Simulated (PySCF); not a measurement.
Al2Br4H2, neutral, multiplicity 1. Atoms are numbered in the order given.

```xyz
8

Al     0.0000     0.0000     1.2834
Al     0.0000     0.0000    -1.2834
H     -1.1653     0.0000     0.0000
Br     0.0000     1.9877     2.3062
Br     0.0000    -1.9877     2.3062
H      1.1653     0.0000     0.0000
Br     0.0000     1.9877    -2.3062
Br     0.0000    -1.9877    -2.3062
```

The structure is a stationary point at PBE0-D3(BJ)/def2-SVP. The isomer is the one that the SMILES or the coordinates give; other isomers of the formula were not compared.

Method: PBE0-D3(BJ)/def2-SVP (PySCF).

Frequencies are harmonic and unscaled.

| mode | ν (cm⁻¹) | IR (km/mol) | moving atoms (share of kinetic energy) |
|---|---|---|---|
| 1 | 25 | 0.4 | Br 96 % |
| 2 | 32 | 0.0 | Br 100 % |
| 3 | 61 | 0.0 | Br 100 % |
| 4 | 81 | 0.0 | Br 87 %, Al 13 % |
| 5 | 102 | 11.2 | Br 75 %, Al 25 % |
| 6 | 132 | 14.5 | Al 81 %, Br 15 % |
| 7 | 152 | 0.0 | Al 94 % |
| 8 | 195 | 0.0 | Br 93 % |
| 9 | 340 | 99.9 | Al 58 %, Br 40 % |
| 10 | 506 | 0.0 | Al 92 % |
| 11 | 521 | 156.8 | Al 76 %, Br 18 % |
| 12 | 523 | 0.0 | Al 84 %, Br 16 % |
| 13 | 630 | 0.0 | H 100 % |
| 14 | 823 | 344.6 | H 93 % |
| 15 | 1342 | 0.0 | H 99 % |
| 16 | 1369 | 176.5 | H 96 % |
| 17 | 1489 | 1470.1 | H 97 % |
| 18 | 1578 | 0.0 | H 99 % |
